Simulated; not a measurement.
# Energy profile

The step: CH₇NSi ([CH3][SiH2][NH2]) + HF → CH₅FSi ([CH3][SiH2][F]) + NH₃; bonds formed: Si1–F7, N2–H6; bonds broken: Si1–N2, H6–F7 (atoms numbered as in the saddle structure below).

Si1  (-0.679, 0.162, 0.012)
N2  (-0.019, -1.546, 0.373)
H3  (-1.565, -0.221, -1.149)
H4  (-1.651, 0.577, 1.043)
C5  (0.532, 1.347, -0.752)
H6  (0.547, -1.038, 1.228)
F7  (0.669, 0.154, 1.717)
H8  (-0.725, -2.215, 0.657)
H9  (0.548, -1.952, -0.361)
H10  (1.044, 1.932, 0.009)
H11  (1.285, 0.796, -1.324)
H12  (0.013, 2.005, -1.454)
(Å)

Electronic energies by CCSD(T) at an estimated basis limit (MP2 extrapolated from triple and quadruple zeta, plus CCSD(T) − MP2 in triple zeta), on PBE0-D4/def2-TZVP structures; CH$_{8}$FNSi, closed shell; no counterpoise correction. Computed with an electronic-structure code (basis: def2-TZVPP and def2-QZVPP); correlated methods freeze the cores. Extrapolation: Hartree–Fock as exp(−7.88 √X), correlation as X^−2.97.

**Question.** Give the profile in kJ/mol, counted from the separated reactants. (Judge from chemistry; the value comes from the calculation.)

**Answer.** Computed:
```tsv
point	kJ/mol
separated: CH$_{7}$NSi (linked as [CH3][SiH2][NH2]; Si1, N2, H3, H4, C5, H8, H9, H10, H11, H12; singlet) + HF (H6, F7; singlet)	0.0
start structure	-45.2
saddle	33.2
end structure	-103.7
separated: CH$_{5}$FSi (linked as [CH3][SiH2][F]; Si1, H3, H4, C5, F7, H10, H11, H12; singlet) + NH$_{3}$ (N2, H6, H8, H9; singlet)	-89.8
```

No T1 diagnostic of these runs exceeds 0.012.

Steps of this kind, hydrogen fluoride cutting a network bond, underlie vapour etching and the fluorination step of atomic layer etching.

For scale, one of the runs: CCSD(T)/def2-TZVPP, 247 basis functions, launched by `dft run in.yaml --threads 4 --pin off --events-out ev --progress --plain --max-ram 9574MiB`. Hardware: 4 CPU threads of an Arm Neoverse V1, shared host. Wall time 2.1 min; peak host memory 5.2 GiB.
